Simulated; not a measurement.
Born–Oppenheimer molecular dynamics of BClFH2NOSi (8 atoms, charge 0, multiplicity 1). It starts from a relaxed structure.

All numbers below come from an electronic-structure code, UHF/STO-3G.

```yaml
ensemble: NVE (Milne-controlled integrator)
time_step: 4 fs
steps_asked: 40
starting_velocities_drawn_for: 500 K
seed: 214559
```

First frame:

```xyz
8
Properties=species:S:1:pos:R:3
N -0.733 -1.342 0.089
Si 0.263 0.039 0.273
Cl 2.158 -0.542 0.961
O 0.486 0.853 -1.234
B -0.038 1.731 -0.380
F -0.394 2.973 -0.403
H -1.361 -1.563 0.861
H -0.288 -2.205 -0.223
```

(1) What does the run give?

(2) What happens to the structure?

(3) How do temperature and energy run in time?

Results:

(1) The run went to its last step.

```json
{
  "steps done": "40",
  "time covered": "160 fs",
  "mean temperature over the second half": "592738426 K",
  "spread of the potential energy over the second half": "607.0 meV per atom",
  "mean potential energy of the second half above the start": "1512.0 meV per atom"
}
```

The conserved energy changed by up to 1.2e+08 meV per atom, so the integration failed: the time step of 4 fs is too long for the fastest motions that this run met, and the later frames carry no physical meaning.

(2) Parted: N1–Si2 1.71 → 916.23 Å, N1–H7 1.02 → 13639.82 Å, N1–H8 1.02 → 935.94 Å, Si2–O4 1.73 → 3.84 Å, Si2–B5 1.84 → 4.36 Å, O4–B5 1.33 → 7.70 Å. It ends as B + ClSi + F + H + H + N + O. Pairs count as bonded within 1.25 times the sum of covalent radii (0.12 Å more for H–H). This is one draw of velocities; another would differ in detail.

(3) 
```json
{"time (fs)": "0", "T (K)": "500", "potential energy less start (eV)": "0.000", "conserved less start (meV/atom)": "0.00"}
{"time (fs)": "8", "T (K)": "835", "potential energy less start (eV)": "1.340", "conserved less start (meV/atom)": "200.01"}
{"time (fs)": "16", "T (K)": "1188271239", "potential energy less start (eV)": "10.637", "conserved less start (meV/atom)": "115198235.38"}
{"time (fs)": "24", "T (K)": "822365100", "potential energy less start (eV)": "10.570", "conserved less start (meV/atom)": "79725456.78"}
{"time (fs)": "32", "T (K)": "130740454", "potential energy less start (eV)": "8.314", "conserved less start (meV/atom)": "12675903.77"}
{"time (fs)": "40", "T (K)": "825043114", "potential energy less start (eV)": "8.333", "conserved less start (meV/atom)": "79985076.86"}
{"time (fs)": "48", "T (K)": "822365234", "potential energy less start (eV)": "8.234", "conserved less start (meV/atom)": "79725457.43"}
{"time (fs)": "56", "T (K)": "130740629", "potential energy less start (eV)": "8.186", "conserved less start (meV/atom)": "12675904.62"}
{"time (fs)": "64", "T (K)": "825043217", "potential energy less start (eV)": "8.306", "conserved less start (meV/atom)": "79985083.54"}
{"time (fs)": "72", "T (K)": "822365171", "potential energy less start (eV)": "8.564", "conserved less start (meV/atom)": "79725492.62"}
{"time (fs)": "80", "T (K)": "130740498", "potential energy less start (eV)": "8.388", "conserved less start (meV/atom)": "12675917.24"}
{"time (fs)": "88", "T (K)": "825042972", "potential energy less start (eV)": "8.360", "conserved less start (meV/atom)": "79985066.50"}
{"time (fs)": "96", "T (K)": "822366106", "potential energy less start (eV)": "8.571", "conserved less start (meV/atom)": "79725584.16"}
{"time (fs)": "104", "T (K)": "130740789", "potential energy less start (eV)": "8.369", "conserved less start (meV/atom)": "12675943.01"}
{"time (fs)": "112", "T (K)": "825043177", "potential energy less start (eV)": "8.666", "conserved less start (meV/atom)": "79985124.60"}
{"time (fs)": "120", "T (K)": "822369896", "potential energy less start (eV)": "10.040", "conserved less start (meV/atom)": "79726135.22"}
{"time (fs)": "128", "T (K)": "130740993", "potential energy less start (eV)": "9.628", "conserved less start (meV/atom)": "12676120.27"}
{"time (fs)": "136", "T (K)": "825043334", "potential energy less start (eV)": "13.636", "conserved less start (meV/atom)": "79985761.06"}
{"time (fs)": "144", "T (K)": "822512230", "potential energy less start (eV)": "17.864", "conserved less start (meV/atom)": "79740911.74"}
{"time (fs)": "152", "T (K)": "130843492", "potential energy less start (eV)": "19.354", "conserved less start (meV/atom)": "12687272.75"}
{"time (fs)": "160", "T (K)": "825071216", "potential energy less start (eV)": "19.713", "conserved less start (meV/atom)": "79989223.72"}
```

Run time: 6.4 min on 1 thread of Intel(R) Xeon(R) Platinum 8259CL CPU @ 2.50GHz (Skylake/Cascade Lake), with other jobs on the host, peak memory 0.17 GiB.
